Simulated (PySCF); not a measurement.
Mayer bond orders and bond lengths

W(CNMe)(CO)5, C7H3NO5W (singlet state).
Geometry (PBE0-D3(BJ)/def2-SVP, Å), atoms numbered from 1 in this order:
```
atom  x, y, z in Å
W1    -0.0060    0.0040   -1.1851
C2    -0.0048   -0.0016    0.9390
N3    -0.0044   -0.0050    2.1101
C4     0.0067   -0.0089    3.5128
H5     0.5329    0.8803    3.8915
H6     0.5187   -0.9083    3.8868
H7    -1.0228   -0.0017    3.9015
C8    -0.0050    0.0070   -3.2362
O9    -0.0034    0.0069   -4.3826
C10    2.0602   -0.0087   -1.1771
O11    3.2049   -0.0162   -1.1730
C12   -2.0724    0.0152   -1.1750
O13   -3.2171    0.0202   -1.1682
C14    0.0061    2.0703   -1.1707
O15    0.0123    3.2149   -1.1604
C16   -0.0159   -2.0620   -1.1787
O17   -0.0184   -3.2067   -1.1747
```

Bond orders from the PBE0/pcSseg-1 (def2-TZVP on W) density (PySCF). Geometry: PBE0-D3(BJ)/def2-SVP; no solvent, vibrations or thermal averaging. Atoms past krypton carry effective core potentials; spin–orbit coupling is left out.

(1) Set the Mayer orders of the bonds beside their lengths.

Results:

(1) 
```json
{"bond": "W1–C2", "length (Å)": "2.124", "Mayer order": "0.797"}
{"bond": "W1–C8", "length (Å)": "2.051", "Mayer order": "1.006"}
{"bond": "W1–C10", "length (Å)": "2.066", "Mayer order": "0.949"}
{"bond": "W1–C12", "length (Å)": "2.066", "Mayer order": "0.948"}
{"bond": "W1–C14", "length (Å)": "2.066", "Mayer order": "0.948"}
{"bond": "W1–C16", "length (Å)": "2.066", "Mayer order": "0.949"}
{"bond": "C2–N3", "length (Å)": "1.171", "Mayer order": "2.244"}
{"bond": "N3–C4", "length (Å)": "1.403", "Mayer order": "0.944"}
{"bond": "C4–H5", "length (Å)": "1.100", "Mayer order": "0.945"}
{"bond": "C4–H6", "length (Å)": "1.100", "Mayer order": "0.945"}
{"bond": "C4–H7", "length (Å)": "1.100", "Mayer order": "0.945"}
{"bond": "C8–O9", "length (Å)": "1.146", "Mayer order": "2.167"}
{"bond": "C10–O11", "length (Å)": "1.145", "Mayer order": "2.184"}
{"bond": "C12–O13", "length (Å)": "1.145", "Mayer order": "2.185"}
{"bond": "C14–O15", "length (Å)": "1.145", "Mayer order": "2.185"}
{"bond": "C16–O17", "length (Å)": "1.145", "Mayer order": "2.184"}
```

Bonds between the same two heavy elements. C–W: lowest W1–C2 (0.797, 2.124 Å), highest W1–C8 (1.006, 2.051 Å). C–N: lowest N3–C4 (0.944, 1.403 Å), highest C2–N3 (2.244, 1.171 Å). C–O: all 5 within 0.02 of one another (2.167 to 2.185).

Q: Sum the orders of all bonds at each heavy atom with more than one neighbour.

A: W1 5.597, C2 3.041, N3 3.188, C4 3.779, C8 3.173, C10 3.133, C12 3.133, C14 3.133, C16 3.133. Orders between atoms that aren't bonded are not in these sums.

Mayer orders depend on the basis set.

Cost: the PBE0/pcSseg-1 W:def2-TZVP NMR shielding run behind this (17 atoms in its input) took 70 s (wall time) on 2 threads of Intel Xeon Platinum 8488C, with a peak memory of 2.3 GiB. The host was shared with other jobs, which can slow a run.
